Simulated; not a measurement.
Gas-phase reaction R1 + R2 → P1, each structure at its B3LYP-D3(BJ)/def2-TZVP stationary point, reached from a drawn start; harmonic modes at that level show minima.
R1: H atom, charge 0, multiplicity 2.
R2, CF4 (SMILES FC(F)(F)F) (charge 0, multiplicity 1):
```xyz
5

C      0.0000     0.0000     0.0000
F      0.7656     0.7656     0.7656
F      0.7656    -0.7656    -0.7656
F     -0.7656     0.7656    -0.7656
F     -0.7656    -0.7656     0.7656
```
P1, the weak van der Waals contact H···CF4, with no new bond formed (SMILES FC(F)(F)F.[H]) (charge 0, multiplicity 2):
```xyz
6

C     -0.42849    -0.42845    -0.42845
F      0.33704     0.33726     0.33726
F      0.33726    -1.19394    -1.19394
F     -1.19404     0.33711    -1.19406
F     -1.19404    -1.19406     0.33711
H      2.14247     2.14229     2.14229
```

P less R. No zero-point or thermal terms; singlets are restricted closed shells; open shells are unrestricted. One arrangement of each flexible species, with no search for the lowest. No counterpoise correction: for so weak a contact the basis-set superposition error can be as large as the binding energy itself, so neither the sign nor the gaps between levels are settled by these values.

Frozen-core correlation throughout.

Run with an electronic-structure code. All values are computed, each at the level named.

Total energies in hartree:

| structure | PBE/def2-TZVPPD | B3LYP/def2-TZVPPD | CCSD(T)/aug-cc-pVDZ |
|---|---|---|---|
| R1 | -0.499616 | -0.502154 | -0.499334 |
| R2 | -437.278700 | -437.688998 | -436.666000 |
| P1 | -437.778497 | -438.191127 | -437.165557 |

Problem. Work out the reaction energy at each level in kJ/mol (1 hartree = 2625.49964 kJ/mol), and say how far PBE/def2-TZVPPD lies from CCSD(T)/aug-cc-pVDZ.

Solution. 
- PBE/def2-TZVPPD: (-437.778497) − (-0.499616) − (-437.278700) = -0.000181 hartree = -0.5 kJ/mol
- B3LYP/def2-TZVPPD: (-438.191127) − (-0.502154) − (-437.688998) = 0.000025 hartree = 0.1 kJ/mol
- CCSD(T)/aug-cc-pVDZ: (-437.165557) − (-0.499334) − (-436.666000) = -0.000223 hartree = -0.6 kJ/mol
PBE/def2-TZVPPD less CCSD(T)/aug-cc-pVDZ: 0.1 kJ/mol. CCSD(T)/aug-cc-pVDZ is the level counted from, the highest shown, and no exact or measured value.
